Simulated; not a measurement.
Computed with an electronic-structure code on PBE0-D4/def2-TZVP structures; ΔE is electronic, products minus reactants. CCSD(T)/CBS is the MP2 limit (def2-TZVPP, def2-QZVPP) plus CCSD(T) − MP2 in def2-TZVPP, frozen cores. Functionals use def2-TZVPP. HSE06 is defined as in plane-wave codes. def2 core potentials past Kr. For In, Sn outer-core shells are correlated without core-valence functions, which leaves a few kJ/mol of doubt a bond. One conformer a species, not always the lowest.

Consider the redistribution: `[CH3][In]([NH2])[O][SiH3]` + `[CH3][AlH][SnH3]` → `[SiH3][AlH][SnH3]` + `C[O][In]([CH3])[NH2]`.

`[CH3][In]([NH2])[O][SiH3]`:

```xyz
13

C    -1.695   -0.482    2.104
In   -0.159   -0.462    0.641
N     1.402   -1.614    0.131
O    -0.350    0.969   -0.750
Si    0.476    1.471   -2.046
H    -2.659   -0.481    1.595
H    -1.619    0.420    2.710
H    -1.620   -1.358    2.745
H     2.075   -1.214   -0.506
H     1.872   -2.173    0.826
H     0.712    2.942   -1.993
H     1.819    0.813   -2.146
H    -0.254    1.169   -3.312
```

`[CH3][AlH][SnH3]`:

```xyz
10

C     0.885    1.553    0.957
Al   -0.631    0.387    0.570
Sn   -0.466   -1.619   -1.171
H     0.635    2.590    0.707
H     1.794    1.284    0.415
H     1.110    1.542    2.029
H    -2.018    0.636    1.311
H    -0.821   -3.138   -0.460
H     1.083   -1.783   -1.887
H    -1.571   -1.451   -2.471
```

`[SiH3][AlH][SnH3]`:

```xyz
10

Si    1.103    1.077   -1.630
Al   -0.448   -0.608   -0.742
Sn   -0.864   -0.771    1.882
H     0.656    2.441   -1.221
H     1.236    1.066   -3.113
H     2.461    0.872   -1.047
H    -1.220   -1.617   -1.699
H    -0.468   -2.319    2.499
H     0.049    0.360    2.786
H    -2.507   -0.502    2.285
```

`C[O][In]([CH3])[NH2]`:

Cartesian coordinates in Å:
```
C 2.155 -0.968 -0.275
O 0.797 -1.260 -0.132
In -0.579 0.175 0.066
C -2.596 -0.441 0.331
N 0.329 1.975 0.137
H 2.559 -0.376 0.560
H 2.380 -0.420 -1.204
H 2.724 -1.905 -0.311
H -2.633 -1.530 0.349
H -3.214 -0.071 -0.487
H -2.986 -0.048 1.270
H -0.194 2.816 -0.054
H 1.257 2.054 -0.249
```

```tsv
level	ΔE (eV)
HSE06-D4	1.95
SCS-MP2/def2-QZVPP	2.30
```

(1) What does CCSD(T)/CBS give? (An estimate is asked.)

Largest T1 diagnostic among the species: 0.015.

Answers

(1) The calculation gave: +2.17 eV. The listed levels differ from it by -0.22, 0.13 eV.

From PBE to PBE0 (25 % exact exchange), in def2-TZVPP and without D4, ΔE moves by +0.11 eV. Leaving LDA and LC-ωPBE aside and taking each functional with its dispersion term where it has one, the values, not all of them listed here, spread over 0.37 eV, from revPBE-D4 to BHLYP-D4. LDA lies +0.04 eV from PBE without D4. At CCSD(T), def2-SVP lies −0.27 eV from the extrapolated value and def2-TZVPP −0.04 eV.

CCSD(T)/CBS has its own doubt, a few kJ/mol and more with outer-core shells, so smaller differences from it don't rank the levels.

Wall times of runs on species here (10 to 13 atoms): revPBE-D4/def2-TZVPP single point (4 runs), 1.6 to 12 s each on 2 threads, plus one NVIDIA H100 GPU for 2 of the runs; PBE-D4/def2-TZVPP single point (4 runs), 1.9 to 5.5 s each on 2 threads, plus one NVIDIA H100 GPU for 2 of the runs; BHLYP-D4/def2-TZVPP single point (4 runs), 1.5 to 8.5 s each on 2 threads, plus one NVIDIA H100 GPU for 2 of the runs; CCSD(T)/def2-SVP single point (4 runs), 2.6 to 12 s each on 2 threads, plus one NVIDIA H100 GPU for 2 of the runs; PBE0-D4/def2-TZVP relaxation (4 runs), 24 to 78 s each on 2 threads, plus one NVIDIA H100 GPU for 2 of the runs; PBE0-D4/def2-TZVP vibrational analysis (4 runs), 72 s to 2.8 min each on 2 threads, plus one NVIDIA H100 GPU for 2 of the runs. They ran on AMD EPYC 7R13 or Arm Neoverse V2. The hosts and some GPUs were shared with other jobs. The program was a development build.
